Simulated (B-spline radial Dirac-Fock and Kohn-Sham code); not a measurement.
## Core and valence levels of Rn¹⁹⁺

System: Rn¹⁹⁺, [Kr] 4d10 4f14 5s2 5p5; nuclear rms radius 5.6915 fm (A = 222).

Method: ΔSCF Dirac-Fock with Breit, self-energy and vacuum polarisation, finite nucleus, configuration average. Computed with an atomic code on a B-spline grid. The model has no electron correlation. Energies are counted from the vacuum level. Subshells whose hole state is unreliable or did not converge are left out.

All terms are in eV, carry their sign (relaxation lowers the binding energy) and add up to the binding energy; ⟨r⟩ is the mean radius of the orbital in the initial state.

```csv
subshell,−ε (Koopmans),relaxation,Breit,QED,binding energy,⟨r⟩ (bohr)
K,99511.4,-88.12,-380.25,-201.78,98841.3,0.015
L1,18628.2,-48.97,-45.62,-31.99,18501.6,0.062
L2,17908.7,-54.22,-75.31,-1.54,17777.6,0.051
L3,15153.5,-49.40,-42.28,-3.85,15058.0,0.060
M1,4960.5,-23.90,-8.86,-7.52,4920.2,0.162
M2,4636.3,-25.24,-14.97,-0.57,4595.5,0.153
M3,4005.0,-22.66,-7.84,-1.01,3973.5,0.170
M4,3484.9,-25.95,-6.66,0.55,3452.8,0.148
M5,3353.7,-25.07,-4.38,0.21,3324.5,0.153
N1,1535.2,-6.75,-2.07,-1.94,1524.5,0.355
N2,1390.8,-6.81,-3.50,-0.11,1380.4,0.356
N4,995.0,-5.81,-1.16,0.16,988.2,0.389
N5,964.4,-5.44,-0.63,0.08,958.4,0.399
N6,659.3,-5.90,-0.07,0.13,653.4,0.394
N7,651.9,-5.71,0.15,0.10,646.4,0.399
O1,603.7,-0.71,-0.55,-0.51,601.9,0.730
"O2,3",516.9,-0.60,-0.56,-0.04,515.7,0.812
```

For the deepest level, K (1s), the Breit terms make up -0.385 % of the binding energy, QED -0.204 % and orbital relaxation -0.089 %.

Spin-orbit splittings: 2p 2719.6 eV, 3p 622.0 eV, 3d 128.3 eV, 4d 29.77 eV, 4f 7.01 eV.

Going to the tabulated ground configuration of the next ion removes an electron from O2,3 (5p), computed at 515.7 eV. NIST lists 520 ± 30 eV as the ionisation energy of this species (theoretical), +4.29 eV from the computed value, within the stated uncertainty.
